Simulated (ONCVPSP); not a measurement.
cobalt (Co): ONCV pseudisation with PBEsol, scalar-relativistic reference atom.

cobalt (Co), optimised norm-conserving Vanderbilt (ONCV), made with ONCVPSP 4.0.1 (PBEsol, scalar-relativistic). Core [Ar], reference 3d7 4s0.5 (charge +1.5). Waves: 4s: rc 1.90 bohr, ncon 4, nbas 6, qcut 3.8 1/bohr, 3 projectors, debl 0.6 Ha; p scattering state at 0.2 Ha: rc 1.70 bohr, ncon 3, nbas 6, qcut 4.2 1/bohr, 1 projector; 3d: rc 1.45 bohr, ncon 4, nbas 8, qcut 11.2 1/bohr, 2 projectors, debl 1.7 Ha; f scattering state at 0.31 Ha: rc 1.60 bohr, ncon 3, nbas 7, qcut 7.6 1/bohr, 2 projectors, debl 2.1 Ha. Local part: polynomial inside 0.95 bohr (lpopt 5, dvloc0 4 Ha). Core correction: Teter function, parameters optimised by the program.

In the s channel the program set the typed energies aside and used -0.613, 0.250, 0.850 Ha.

All-electron outer shells of the reference configuration (PBEsol, scalar-relativistic, ld1.x):

```tsv
shell	level (eV)	outermost node (bohr)	outermost maximum (bohr)
3p	-79.30	0.28	0.68
3d	-21.87	–	0.66
4s	-16.68	0.95	2.13
```

**Question.** Estimate the cutoffs (Ha) at which the residual kinetic energy of the hardest occupied pseudo-wave falls to 1 and 0.1 mHa per electron.

**Answer.** 49 Ha and 54 Ha.

**Question.** What does a ghost test show?

**Answer.** Ghosts flagged at negative energy: s at -121.8 eV (a further GHOST(-) flag falls on a real empty level of the atom); GHOST(+) flagged for p at 22.0 eV, s at 155.1 eV. A true bound ghost makes a file unfit for plane-wave use.

**Question.** Which valence shell sets the plane-wave cutoff?

**Answer.** 3d: 49 Ha for 1 mHa per electron, against 5 Ha for 4s.

Its largest configuration-test error is -14 meV (3d7 4s2). 1 of 4 tests not solved or not reliable.

Time and hardware: the ONCVPSP run behind this needed 7.3 s on one thread (processor not recorded).
